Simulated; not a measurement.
Start from `N[SiH]([GaH2])[TeH]` and change one atom or group to get `C[SiH](N)[GaH2]`.

PBE0-D4/def2-TZVP geometries, multiplicity 1. Each molecule was computed in one conformer, which needn't be the lowest. `N[SiH]([GaH2])[TeH]` holds a close contact that its SMILES doesn't draw: Te···Ga 2.88 Å.

Elements past krypton have def2 core potentials. Scalar relativity is left out up to krypton. Spin–orbit coupling is left out; it splits and shifts lone-pair levels of the heavy atoms by tenths of an eV.

```
                                          property  `N[SiH]([GaH2])[TeH]`
  size of the dipole moment (B3LYP/def2-TZVPP) / D                   2.54
               HOMO–LUMO gap (PBE/def2-TZVPP) / eV                   3.96
             HOMO–LUMO gap (B3LYP/def2-TZVPP) / eV                   5.27
           HOMO–LUMO gap (ωB97M-V/def2-TZVPP) / eV                   9.22
                 LUMO energy (PBE/def2-TZVPP) / eV                  -1.63
size of the dipole moment (ωB97M-V/def2-TZVPP) / D                   2.55
```

Give the same properties after the change, and the shifts. (Estimate.)

The program gave:
```tsv
property	`C[SiH](N)[GaH2]`	shift
size of the dipole moment (B3LYP/def2-TZVPP) / D	1.42	-1.12
HOMO–LUMO gap (PBE/def2-TZVPP) / eV	3.05	-0.91
HOMO–LUMO gap (B3LYP/def2-TZVPP) / eV	4.61	-0.66
HOMO–LUMO gap (ωB97M-V/def2-TZVPP) / eV	8.84	-0.38
LUMO energy (PBE/def2-TZVPP) / eV	-2.66	-1.03
size of the dipole moment (ωB97M-V/def2-TZVPP) / D	1.39	-1.16
```

With PBE0 the HOMO falls by 0.37 eV and the LUMO falls by 0.98 eV, so the gap narrows by about 0.61 eV. PBE moves the HOMO by -0.12 eV and ωB97M-V by -0.59 eV. The zero-point energy changes by 74.3 kJ/mol with +6 modes. Dipoles are sizes alone; their direction can turn.

Positive LUMOs are unbound, so they and the gaps depend on the basis.

B3LYP here is the variant with VWN-RPA as its local correlation; programs differ in this.

Wall-clock times of runs on species here (10 to 12 atoms): PBE0-D4/def2-TZVPP single point (2 runs), 3.2 to 4.2 s each; B97M-V/def2-TZVPP single point (2 runs), 4.8 to 11 s each; wB97M-V/def2-TZVPP single point (2 runs), 8 to 16 s each; PBE0-D4/def2-TZVP relaxation (2 runs), 57 to 64 s each; PBE0-D4/def2-TZVP vibrational analysis (2 runs), 1.9 to 2.8 min each. They ran on 4 threads of Arm Neoverse V1 or Intel Xeon 6985P-C. The hosts were shared with other jobs. The program was a development build.
